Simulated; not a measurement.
Results of a calculation; reference values are marked as such.
Ionisation ladder of radon, from Rn44+ to Rn65+. Each ion is in the ground configuration listed by NIST, and IE = E(next ion) - E(this ion). Level of theory: scalar-relativistic Kohn-Sham, LDA (Slater exchange, VWN5 correlation), spin-polarised, spherical densities, finite nucleus; open shells are filled with parallel spins first (spin-orbit coupling, left out, can overturn this in heavy ions); Fermi nuclear charge, rms radius 5.6915 fm (a radial shooting solver on a logarithmic mesh with Libxc functionals).

| species | configuration | E (hartree) | IE, Delta-SCF (eV) | -e(HOMO) (eV) | HOMO | IE, NIST (eV) | kind | error (eV) |
|---|---|---|---|---|---|---|---|---|
| Rn44+ | [Kr] 4d6 | -22266.2778 | 2305.4 | 2274.6 | 4d down | 2293 | theory | +12.4 |
| Rn45+ | [Kr] 4d5 | -22181.5550 | 2385.9 | 2354.3 | 4d up | 2357 | theory | +28.9 |
| Rn46+ | [Kr] 4d4 | -22093.8730 | 2452.6 | 2420.7 | 4d up | 2467 | theory | -14.4 |
| Rn47+ | [Kr] 4d3 | -22003.7422 | 2519.6 | 2487.5 | 4d up | 2535 | theory | -15.4 |
| Rn48+ | [Kr] 4d2 | -21911.1474 | 2587.0 | 2554.8 | 4d up | 2606 | theory | -19.0 |
| Rn49+ | [Kr] 4d1 | -21816.0754 | 2654.7 | 2622.4 | 4d up | 2674 | theory | -19.3 |
| Rn50+ | [Kr] | -21718.5154 | 3005.5 | 2974.2 | 4p | 2944 | theory | +61.5 |
| Rn51+ | [Ar] 3d10 4s2 4p5 | -21608.0639 | 3072.3 | 3041.1 | 4p down | 3010 | theory | +62.3 |
| Rn52+ | [Ar] 3d10 4s2 4p4 | -21495.1594 | 3138.3 | 3107.6 | 4p down | 3082 | theory | +56.3 |
| Rn53+ | [Ar] 3d10 4s2 4p3 | -21379.8289 | 3221.5 | 3189.3 | 4p up | 3149 | theory | +72.5 |
| Rn54+ | [Ar] 3d10 4s2 4p2 | -21261.4427 | 3289.6 | 3257.6 | 4p up | 3433 | theory | -143.4 |
| Rn55+ | [Ar] 3d10 4s2 4p1 | -21140.5535 | 3356.9 | 3325.4 | 4p up | 3510 | theory | -153.1 |
| Rn56+ | [Ar] 3d10 4s2 | -21017.1909 | 3717.5 | 3686.3 | 4s | 3699 | theory | +18.5 |
| Rn57+ | [Ar] 3d10 4s1 | -20880.5760 | 3793.6 | 3762.4 | 4s up | 3777 | semi-emp. | +16.6 |
| Rn58+ | [Ar] 3d10 | -20741.1638 | 6227.0 | 6153.6 | 3d | 6169 | theory | +58.0 |
| Rn59+ | [Ar] 3d9 | -20512.3273 | 6381.9 | 6308.1 | 3d down | 6318 | theory | +63.9 |
| Rn60+ | [Ar] 3d8 | -20277.7953 | 6537.9 | 6463.6 | 3d down | 6476 | theory | +61.9 |
| Rn61+ | [Ar] 3d7 | -20037.5326 | 6694.6 | 6619.9 | 3d down | 6646 | theory | +48.6 |
| Rn62+ | [Ar] 3d6 | -19791.5099 | 6851.9 | 6777.0 | 3d down | 6807 | theory | +44.9 |
| Rn63+ | [Ar] 3d5 | -19539.7061 | 7053.4 | 6976.0 | 3d up | 6964 | theory | +89.4 |
| Rn64+ | [Ar] 3d4 | -19280.4983 | 7216.5 | 7138.6 | 3d up | 7283 | theory | -66.5 |
| Rn65+ | [Ar] 3d3 | -19015.2973 | 7380.5 | 7302.1 | 3d up | 7450 | theory | -69.5 |

Reference values: NIST Atomic Spectra Database (exp. = measured, semi-emp. = semi-empirical, theory = theoretical value adopted there). The ionisation energy per charge of the ion left behind rises most, in proportion, at Rn58+ ([Ar] 3d10), from 65.407 to 105.54 eV. Open shells are spherical and high-spin; term and fine-structure splittings are not resolved. Spin-orbit splitting is averaged out at the scalar-relativistic level.

Time and hardware: 23 timed runs behind this took 0.12 to 0.19 s of wall time each (median 0.17 s), on one thread (processor not recorded).
